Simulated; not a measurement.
All-electron atom: Cn I in [Rn] 5f14 6d10 7s1 7p1 (a chosen configuration; the ground configuration is not known). Calculated with a radial shooting solver on a logarithmic mesh with Libxc functionals: Dirac Kohn-Sham, PBEsol, spin-unpolarised, spherical densities, finite nucleus; open shells fill j = l - 1/2 first; Fermi nuclear charge, rms radius 6.07 fm (estimated from 0.836 A^(1/3) + 0.57 fm).

Normalised radial functions P(r) = r R(r) (large component), r in bohr:

```
   r/bohr * 7p3/2 (the largest magnitude, 0.442, reaches the edge; | marks zero)
  0.00145                             *
   0.0024                             *
 0.003973                             *
 0.006577                             |*
  0.01089                             | *
  0.01802                             |  *
  0.02983                             |  *
  0.04938                             *
  0.08174                         *   |
   0.1353                             *
    0.224                             |    *
   0.3708                        *    |
   0.6137                            *|
    1.016                             |          *
    1.682                       *     |
    2.784   *                         |
    4.608  *                          |
    7.628              *              |
    12.63                         *   |
```

7p3/2 (empty): eigenvalue -0.987 eV, 5 radial nodes at r = 0.0485, 0.135, 0.298, 0.627, 1.50 bohr, <r> = 4.99 bohr, 90 % of the charge inside 7.98 bohr.

Timing: the run behind this needed 0.24 s on one thread of Arm Neoverse V2. The host was shared with other jobs.
